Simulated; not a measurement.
A set of 12 reactions (group exchange), with CCSD(T)/CBS values in kJ/mol:

```csv
reaction,ΔE
`OC[O][SnH3]` + `CCCC=O` → `C[CH2][SnH3]` + `O=CCOCO`,79.6
`[SiH3][GeH2][SiH2][GeH2][GeH3]` + `[SiH3][GeH3]` → `[SiH3][GeH2][SiH2][GeH2][SiH3]` + `[GeH3][GeH3]`,1.1
`BSCO` + `BC(C)=O` → `BBC(C)=O` + `OCS`,116.7
`F[SiH](F)Cl` + `C=CCC(F)Cl` → `C=CC[SiH](F)Cl` + `FC(F)Cl`,175.6
`C#CC(=C)[SiH3]` + `O[SiH](F)C[SiH3]` → `F[SiH]([SiH3])C[SiH3]` + `C#CC(=C)O`,188.6
`[F][Zn][CH2][SeH]` + `O/C=C\Cl` → `O/C=C(/Cl)[SeH]` + `[CH3][Zn][F]`,11.6
`C=CN(C)[SiH3]` + `[CH]1=[N][AlH]1` → `C[C]1=[N][AlH]1` + `C=CN[SiH3]`,-55.8
`B[NH][GeH]([CH3])[F]` + `COCO` → `[CH3][GeH]([OH])[F]` + `BNCOC`,-31.1
`O[SiH](O)O[SiH](F)F` + `CC(C)=O` → `C[SiH](O)O` + `CC(=O)O[SiH](F)F`,108.1
`P[PH][GaH2]` + `[AlH2][SiH2][SiH3]` → `[AlH2][SiH2][SiH2][GaH2]` + `PP`,26.2
`N[SiH2][SiH2][SeH]` + `CC=N` → `CC(=N)[SeH]` + `N[SiH2][SiH3]`,87.1
`CBO[SiH2][SiH3]` + `C=CC(O)(F)F` → `CBC(O)(F)F` + `C=CO[SiH2][SiH3]`,204.6
```

Gas-phase electronic energies from the program, PBE0-D4/def2-TZVP geometries. CCSD(T)/CBS adds triple-zeta CCSD(T) − MP2 to the extrapolated MP2 energy (def2 sets, frozen cores). This one scheme is used for every species. Double bonds are as drawn, so ΔE can hold a change between cis and trans. DFT in def2-TZVPP. B3LYP here is the variant with VWN-RPA as its local correlation; programs differ in this. Elements past krypton have def2 core potentials. For Ga, Ge, Se, Sn outer-core shells are correlated without core-valence functions, which leaves a few kJ/mol of doubt a bond. Scalar relativity is left out up to krypton. One conformer a species, not always the lowest. Close contacts that the SMILES don't draw, and that count in the energies: O···B 1.75 Å in `BC(C)=O`.

Q: Give the mean, mean absolute and largest difference (level minus CCSD(T)/CBS, kJ/mol) for: r2SCAN-D4, PBE0-D4, ωB97X-V, ωB97M-V, B2PLYP, r2SCAN, B3LYP, SCS-MP2/def2-TZVPP, CCSD/def2-TZVPP, CCSD(T)/def2-TZVPP, HF/def2-QZVPP, SCS-MP2/def2-QZVPP, HF/CBS(def2), MP2/CBS(def2). (Estimate.)

A: Computed: 
```csv
level,mean,mean absolute,largest
r2SCAN-D4,-6.5,6.5,-15.9
PBE0-D4,-7.5,7.7,-25.8
ωB97X-V,-5.0,5.2,-14.1
ωB97M-V,-3.2,3.9,-12.5
B2PLYP,-3.5,3.5,-7.1
r2SCAN,-6.6,6.6,-15.7
B3LYP,-7.5,7.5,-13.8
SCS-MP2/def2-TZVPP,0.5,2.8,9.9
CCSD/def2-TZVPP,-1.4,2.4,-7.4
CCSD(T)/def2-TZVPP,-1.6,2.9,-6.4
HF/def2-QZVPP,0.2,9.4,-32.0
SCS-MP2/def2-QZVPP,1.6,3.2,11.5
HF/CBS(def2),0.3,9.5,-32.2
MP2/CBS(def2),3.3,5.1,13.6
```

The largest T1 diagnostic in the set is 0.019, for `BBC(C)=O` (customary mark 0.02).

CCSD(T)/CBS is a level of theory with its own doubt, and the functionals carry their triple-zeta basis error, so these figures describe this set and don't rank the functionals.

Wall-clock times of runs on species here (5 to 17 atoms): PBE0-D4/def2-TZVPP single point (48 runs), 0.75 to 7.5 s each on 2 to 4 threads, plus one NVIDIA H100 GPU for 6 of the runs; B97M-V/def2-TZVPP single point (36 runs), 2 to 15 s each on 2 to 4 threads, plus one NVIDIA H100 GPU for 4 of the runs; PBE0-D4/def2-TZVP relaxation (48 runs), 3.3 s to 3.9 min each on 2 to 4 threads, plus one NVIDIA H100 GPU for 7 of the runs; PBE0-D4/def2-TZVP vibrational analysis (33 runs), 15 s to 4.8 min each on 2 to 4 threads, plus one NVIDIA H100 GPU for 3 of the runs. They ran on various AMD EPYC, Arm Neoverse and Intel Xeon processors (where recorded). Some hosts and some GPUs were shared, so the times are rough. The program was a development build.
